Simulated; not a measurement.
Molecule: N-dimethylboranylmethanamine, C₃H₁₀BN, charge 0, multiplicity 1. SMILES: N(C)B(C)C

Atoms: C1, N2, B3, C4, C5, H6, H7, H8, H9, H10, H11, H12, H13, H14, H15. Bonds: C1-N2, C1-H6, C1-H7, C1-H8, N2-B3, N2-H9, B3-C4, B3-C5, C4-H10, C4-H11, C4-H12, C5-H13, C5-H14, C5-H15.

Optimised bond lengths (Å) and angles (degrees) at several levels: HF/def2-TZVP with the program; PBE/def2-TZVP with the program; r2SCAN/def2-TZVP with the program; PBE0/def2-TZVP with the program; wB97X-V/def2-TZVP with the program.

```
coordinate  HF/def2-TZVP  PBE/def2-TZVP  r2SCAN/def2-TZVP  PBE0/def2-TZVP  wB97X-V/def2-TZVP
----------  ------------  -------------  ----------------  --------------  -----------------
C1-N2              1.444          1.454             1.449           1.442              1.452
C1-H6              1.086          1.103             1.095           1.095              1.096
C1-H8              1.080          1.096             1.089           1.089              1.091
N2-B3              1.399          1.409             1.403           1.400              1.404
N2-H9              0.994          1.018             1.010           1.008              1.009
B3-C4              1.591          1.588             1.578           1.578              1.585
B3-C5              1.596          1.586             1.584           1.584              1.590
C4-H10             1.088          1.103             1.096           1.096              1.097
N2-C1-H6           111.4          111.6             111.6           111.8              111.5
N2-C1-H7           111.5          111.6             111.7           111.8              111.5
N2-C1-H8           110.2          109.9             109.6           109.8              109.7
H6-C1-H7           107.9          107.8             107.9           107.8              108.1
H6-C1-H8           107.8          107.8             107.9           107.8              107.9
```
